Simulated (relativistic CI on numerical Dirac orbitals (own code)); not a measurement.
**Judd-Ofelt analysis for Md3+**

Computed by Dirac-Coulomb-Breit CI, orbitals from a KLI potential per configuration, model QED, valence Slater integrals scaled by 0.8 (own radial code, finite nucleus).

Configuration 5f12 alone, in intermediate coupling. Take Ω₂ = 5.53, Ω₄ = 4.73, Ω₆ = 5.14 (10⁻²⁰ cm²) and refractive index n = 1.7 as given. A_ED = 64π⁴e²ν³ n(n² + 2)²/[27h(2J + 1)] Σ Ω_λ |U^λ|², in Gaussian units with ν in cm⁻¹, and A_MD is n³ times the free-ion magnetic-dipole rate; a dash marks a rate that is forbidden or under 2 % of the level's free-ion decay.

Emitting level 3P_2 at 29710 cm⁻¹ (radiative decay alone: multiphonon quenching in a host is left out, and the level can lie too high or too low):

| To | ν (cm⁻¹) | U² squared | U⁴ squared | U⁶ squared | Free-ion A(M1) (s⁻¹) |
| --- | --- | --- | --- | --- | --- |
| 3H_6 | 29710 | 0.0000 | 0.4256 | 0.2398 | - |
| 3F_4 | 26302 | 0.3292 | 0.1702 | 0.0001 | - |
| 1D_2 | 16168 | 0.0369 | 0.0584 | 0.0000 | 51.6 |
| 3H_5 | 14508 | 0.0000 | 0.0010 | 0.0724 | - |
| 3F_4 | 10835 | 0.4054 | 0.0081 | 0.2162 | - |
| 3F_3 | 9880 | 0.2477 | 0.0794 | 0.0000 | 14.7 |

Task: Give the rates, branching ratios and the radiative lifetime.

Result: The rates are:

```json
{"To": "3H_6", "λ (nm)": "337", "A_ED (s⁻¹)": "55600", "A_MD (s⁻¹)": "0", "β (%)": "59.7"}
{"To": "3F_4", "λ (nm)": "380", "A_ED (s⁻¹)": "31200", "A_MD (s⁻¹)": "0", "β (%)": "33.5"}
{"To": "1D_2", "λ (nm)": "619", "A_ED (s⁻¹)": "1330", "A_MD (s⁻¹)": "254", "β (%)": "1.7"}
{"To": "3H_5", "λ (nm)": "689", "A_ED (s⁻¹)": "752", "A_MD (s⁻¹)": "0", "β (%)": "0.8"}
{"To": "3F_4", "λ (nm)": "923", "A_ED (s⁻¹)": "2820", "A_MD (s⁻¹)": "0", "β (%)": "3.0"}
{"To": "3F_3", "λ (nm)": "1012", "A_ED (s⁻¹)": "1100", "A_MD (s⁻¹)": "72.3", "β (%)": "1.3"}
```

τ_rad = 1.07e-05 s. Computed level positions enter as ν³, so measured ones would change the rates. For the strongest line (337 nm) and an assumed effective width Δλ = 3.4 nm (300 cm⁻¹), the Füchtbauer-Ladenburg formula σ = λ⁴A/(8πcn²Δλ) gives a peak emission cross-section of 9.6 × 10⁻²⁰ cm². The line to 3F_4 has a large U² element and is therefore hypersensitive to the surroundings through Ω₂.

Time and hardware: the run behind this took 0.17 s of wall time on one thread (processor not recorded).
